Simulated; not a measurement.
Reactions of `CN(C)[SiH](O)O`.

Gas-phase electronic energies from the program, PBE0-D4/def2-TZVP geometries. CCSD(T)/CBS is the MP2 limit (def2-TZVPP, def2-QZVPP) plus CCSD(T) − MP2 in def2-TZVPP, frozen cores. This one scheme is used for every species. Functionals use def2-TZVPP. B3LYP here is the variant with VWN-RPA as its local correlation; programs differ in this. def2 core potentials past Kr. For Ge, Sn, Y outer-core shells are correlated without core-valence functions, which leaves a few kJ/mol of doubt a bond. Scalar relativity is left out up to krypton. One conformer a species, not always the lowest.

```
                                                                            reaction  ωB97X-V (eV)  CCSD/CBS(def2) (eV)  PBE-D4 (eV)  B3LYP-D4 (eV)  CCSD(T)/CBS(def2) (eV)
                    `CN(C)[SiH](O)O` + `[NH2][GeH3]` → `O[SiH](O)[NH][GeH3]` + `CNC`         -0.12                -0.15        -0.09          -0.12                   -0.13
       `CN(C)[SiH](O)O` + `F[SiH2]N[SiH2]Cl` → `CN([SiH2]F)[SiH2]Cl` + `CN[SiH](O)O`          0.13                 0.12         0.13           0.12                    0.12
                                       `CN(C)[SiH](O)O` + NH₃ → `N[SiH](O)O` + `CNC`          0.02                 0.01         0.04           0.04                    0.03
    `CN(C)[SiH](O)O` + `[OH][SnH]([OH])[OH]` → `C[O][SnH]([OH])[OH]` + `CN[SiH](O)O`          0.31                 0.31         0.34           0.30                    0.33
`CN(C)[SiH](O)O` + `[NH2][Al]([OH])[SiH3]` → `C[O][Al]([NH2])[SiH3]` + `CN[SiH](O)O`          0.30                 0.32         0.33           0.28                    0.35
                         `CN(C)[SiH](O)O` + `N[SiH2]F` → `O[SiH](O)N[SiH2]F` + `CNC`         -0.06                -0.08        -0.05          -0.06                   -0.07
                       `CN(C)[SiH](O)O` + `C[SiH2]Cl` → `O[SiH](O)C[SiH2]Cl` + `CNC`          0.52                 0.54         0.46           0.53                    0.53
        `CN(C)[SiH](O)O` + `[OH][Y]([OH])[OH]` → `C[O][Y]([OH])[OH]` + `CN[SiH](O)O`          0.25                 0.26         0.25           0.22                    0.28
                                       `CN(C)[SiH](O)O` + H₂O → `O[SiH](O)O` + `CNC`         -0.50                -0.49        -0.44          -0.48                   -0.46
                        `CN(C)[SiH](O)O` + `C[SiH2]O` → `C[SiH](O)[SiH](O)O` + `CNC`          0.90                 0.96         0.72           0.90                    0.95
```

Largest T1 diagnostic: 0.014, for `[OH][SnH]([OH])[OH]`.

Wall times of runs on species here (3 to 15 atoms): PBE-D4/def2-TZVPP single point (23 runs), 0.25 to 14 s each on 2 to 4 threads, plus one NVIDIA H100 GPU for 6 of the runs; wB97X-V/def2-TZVPP single point (23 runs), 0.5 to 16 s each on 2 to 4 threads, plus one NVIDIA H100 GPU for 6 of the runs; MP2/def2-QZVPP single point (19 runs), 3.6 to 31 s each on 2 to 4 threads, plus one NVIDIA H100 GPU for 6 of the runs; PBE0-D4/def2-TZVP vibrational analysis (15 runs), 0.8 s to 2.8 min each on 2 to 4 threads. They ran on various AMD EPYC, Arm Neoverse and Intel Xeon processors (where recorded). Some hosts and some GPUs were shared, and the program was a development build.
